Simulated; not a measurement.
The numbers below are computed, except where a source is named.
He+, configuration 1s1. Level of theory: non-relativistic Kohn-Sham, LDA (Slater exchange, Perdew-Wang correlation), spin-polarised, spherical densities, point nucleus; open shells are filled with parallel spins first (a radial shooting solver on a logarithmic mesh with Libxc functionals).

Normalised radial functions P(r) = r R(r), r in bohr:

r         1s up    2s up   2p up
0.05023  0.2530   0.0721  0.0019
0.05529  0.2757   0.0786  0.0023
0.06086  0.3001   0.0855  0.0027
0.06753  0.3285   0.0936  0.0033
0.07434  0.3567   0.1016  0.0040
0.08183  0.3868   0.1101  0.0048
0.0908   0.4216   0.1199  0.0059
0.09995  0.4556   0.1294  0.0071
0.11     0.4914   0.1395  0.0085
0.1221   0.5323   0.1508  0.0103
0.1344   0.5716   0.1617  0.0124
0.1491   0.6157   0.1739  0.0150
0.1641   0.6576   0.1852  0.0179
0.1807   0.7003   0.1967  0.0214
0.2005   0.7467   0.2089  0.0258
0.2207   0.7893   0.2198  0.0307
0.2429   0.8310   0.2300  0.0363
0.2695   0.8742   0.2401  0.0436
0.2967   0.9114   0.2480  0.0514
0.3266   0.9450   0.2541  0.0605
0.3624   0.9763   0.2583  0.0720
0.3989   0.9993   0.2594  0.0842
0.4426   1.0165   0.2568  0.0995
0.4872   1.0242   0.2503  0.1155
0.5363   1.0230   0.2393  0.1336
0.595    1.0108   0.2217  0.1557
0.655    0.9889   0.1996  0.1784
0.721    0.9563   0.1715  0.2033
0.8      0.9091   0.1338  0.2328
0.8806   0.8551   0.0922  0.2621
0.9771   0.7865   0.0400  0.2958
1.076    0.7153  -0.0142  0.3282
1.184    0.6386  -0.0736  0.3612
1.314    0.5519  -0.1423  0.3967
1.446    0.4711  -0.2080  0.4283
1.592    0.3923  -0.2739  0.4577
1.766    0.3120  -0.3429  0.4856
1.944    0.2448  -0.4016  0.5064
2.14     0.1859  -0.4530  0.5214
2.375    0.1324  -0.4976  0.5297
2.614    0.0929  -0.5263  0.5291
2.9      0.0603  -0.5420  0.5190
3.193    0.0385  -0.5414  0.5008
3.514    0.0233  -0.5266  0.4744
3.9      0.0127  -0.4953  0.4373
4.293    0.0068  -0.4545  0.3966
4.725    0.0034  -0.4048  0.3513
5.243    0.0015  -0.3445  0.2992
5.771    0.0006  -0.2866  0.2504
6.353    0.0002  -0.2298  0.2032
7.049    0.0001  -0.1730  0.1558
7.759    0.0000  -0.1271  0.1171
8.61     0.0000  -0.0863  0.0820
9.477    0.0000  -0.0571  0.0561
10.43    0.0000  -0.0357  0.0365
11.58    0.0000  -0.0200  0.0214
12.74    0.0000  -0.0108  0.0123

1s up: eigenvalue -41.101 eV, 0 radial nodes, <r> = 0.772 bohr, 90 % of the charge inside 1.38 bohr. 2s up (empty): eigenvalue -5.806 eV, 1 radial node at r = 1.05 bohr, <r> = 3.70 bohr, 90 % of the charge inside 5.77 bohr. 2p up (empty): eigenvalue -5.031 eV, 0 radial nodes, <r> = 3.32 bohr, 90 % of the charge inside 5.50 bohr.

Timing: the run behind this needed 0.02 s of wall time on one thread (processor not recorded).
